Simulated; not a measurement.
C₉H₁₇N₂NbO⁻, that is NbCpO(NMe2)2 with one electron more. The state is a doublet with charge -1. Geometry r2SCAN-D4/def2-SVP, that of the neutral singlet.

Cartesian coordinates in Å:
```
Nb 0.1026 -0.7043 0.1716
C 1.7241 0.5297 -1.4415
C 1.1857 -0.5870 -2.1344
C 1.6368 -1.7697 -1.4852
C 2.4407 -1.3825 -0.3801
C 2.4855 0.0390 -0.3477
H 1.5678 1.5795 -1.6955
H 0.5400 -0.5474 -3.0127
H 1.3856 -2.7936 -1.7651
H 2.9129 -2.0580 0.3344
H 3.0150 0.6445 0.3891
O -0.2250 -2.2074 0.9378
N -1.6184 -0.2885 -0.7705
C -2.7575 -1.1820 -0.8326
C -1.8356 0.9228 -1.5261
H -3.6716 -0.6886 -0.4414
H -2.5735 -2.0865 -0.2372
H -2.9772 -1.4892 -1.8776
H -0.9691 1.6023 -1.4625
H -2.0176 0.7140 -2.6033
H -2.7178 1.4808 -1.1486
N 0.1872 0.5791 1.7101
C 0.3899 1.9991 1.5430
C 0.1276 0.1959 3.1060
H -0.4300 2.5813 2.0129
H 0.4207 2.2824 0.4775
H 1.3410 2.3411 2.0069
H -0.0463 -0.8843 3.2041
H 1.0696 0.4487 3.6384
H -0.6931 0.7288 3.6298
```

In the def2 sets Nb takes a core potential; there is no spin–orbit coupling. At PBE-D4/def2-SVP, PBE0-D4/def2-SVP the highest occupied level of the charge -1 doublet lies above zero (up to 3.23 eV). By energy differences it is unbound by 0.93 eV (vertical, to the charge 0 singlet, at PBE-D4/def2-SVP) and held by the finite basis.

(1) Estimate the α-spin orbital energies around the gap (eV) with PBE-D4/def2-SVP, PBE0-D4/def2-SVP.

Answers

(1) 
| orbital | PBE-D4/def2-SVP | PBE0-D4/def2-SVP |
| --- | --- | --- |
| HOMO−5 | -2.67 | -3.90 |
| HOMO−4 | -1.89 | -3.05 |
| HOMO−3 | -1.60 | -2.87 |
| HOMO−2 | -1.01 | -2.18 |
| HOMO−1 | -0.14 | -1.27 |
| HOMO | 3.23 | 2.37 |
| LUMO | 3.54 | 4.40 |
| LUMO+1 | 3.64 | 4.57 |
| LUMO+2 | 3.76 | 4.80 |
| LUMO+3 | 3.99 | 4.84 |
| LUMO+4 | 4.42 | 5.18 |
| LUMO+5 | 4.47 | 5.31 |
| β HOMO | -0.04 | -1.04 |
| β LUMO | 3.64 | 4.42 |

Wall times with 30 atoms in the input: PBE-D4/def2-SVP single point, 19 s; PBE0-D4/def2-SVP single point, 2.4 min. They ran on 4 threads of Arm Neoverse V2. Launch command: `dft run in.yaml --threads 4 --pin off --events-out ev --progress --plain --max-ram 6963MiB`. Each time covers all that its run computed. The hosts were shared, and the program was a development build.
